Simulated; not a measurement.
`[GeH3][CH]1[CH2][GaH]1` + `BO` → `B[O][GeH3]` + `[CH2]1[CH2][GaH]1` at 600 K and 1 bar (ligand exchange at a Ge–C bond).

Program: an electronic-structure code. Geometries: PBE0-D4/def2-TZVP. ΔE: electronic, gas phase. CCSD(T)/CBS is the MP2 limit (def2-TZVPP, def2-QZVPP) plus CCSD(T) − MP2 in def2-TZVPP, frozen cores. This one scheme is used for every species. For Ga, Ge outer-core shells are correlated without core-valence functions, which leaves a few kJ/mol of doubt a bond. Scalar relativity is left out up to krypton.

| species | CCSD(T)/CBS energy (Eh) | H − E (kJ/mol) | S (J/(mol·K)) |
| --- | --- | --- | --- |
| `[GeH3][CH]1[CH2][GaH]1` | -4080.30519 | 253.3 | 450.0 |
| `BO` | -101.80414 | 119.7 | 267.1 |
| `B[O][GeH3]` | -2179.12438 | 175.0 | 373.9 |
| `[CH2]1[CH2][GaH]1` | -2002.97474 | 195.1 | 346.4 |

H − E and S are ideal-gas, rigid-rotor, harmonic terms from PBE0-D4/def2-TZVP, for one conformer and one mirror image of each species. 1 Eh = 2625.50 kJ/mol, R = 8.31446 J/(mol·K).

Q: By hand: ΔE, ΔH, ΔS and ΔG.

A: ΔE = (-2179.12438) + (-2002.97474) − (-4080.30519) − (-101.80414) = 0.01021 Eh = 26.8 kJ/mol. Δ(H − E) = 175.0 + 195.1 − 253.3 − 119.7 = -2.9, so ΔH = 23.9 kJ/mol. ΔS = 373.9 + 346.4 − 450.0 − 267.1 = 3.2 J/(mol·K). ΔG = 23.9 − 600 × (3.2)/1000 = 22.0 kJ/mol.

Q: By hand: the equilibrium constant, and the temperature at which ΔG would vanish if ΔH and ΔS stayed fixed.

A: log₁₀ K = −ΔG/(RT ln 10) = -1.9. ΔG = 0 at ΔH/ΔS = 7469 K, far beyond where these terms or the molecules hold.

The number of gas molecules stays the same, so ΔS is small and ΔH decides. A doubt of 5 kJ/mol in ΔE shifts log₁₀ K by 0.4 here. Other conformers and mirror images would add mixing entropy, several J/(mol·K) or more a flexible species. These are equilibria of isolated gas molecules and say nothing of rates. Largest T1 diagnostic: 0.016 (customary marks: 0.02 for closed shells, 0.045 for open ones).

Wall times of runs on species here (5 to 11 atoms): PBE0-D4/def2-TZVPP single point (4 runs), 0.65 to 5 s each on 2 to 4 threads; MP2/def2-QZVPP single point (3 runs), 13 to 42 s each on 2 to 4 threads; PBE0-D4/def2-TZVP relaxation (4 runs), 3.9 to 62 s each on 2 to 4 threads; CCSD(T)/def2-QZVPP single point, 37 s on 2 threads; CCSD(T)/def2-TZVPP single point (4 runs), 2.5 s to 5.1 min each on 2 to 4 threads; PBE0-D4/def2-TZVP vibrational analysis (4 runs), 13 s to 3.8 min each on 2 to 4 threads. They ran on AMD EPYC 9B14 or Arm Neoverse V1 (where recorded). Some hosts were shared, and the program was a development build.
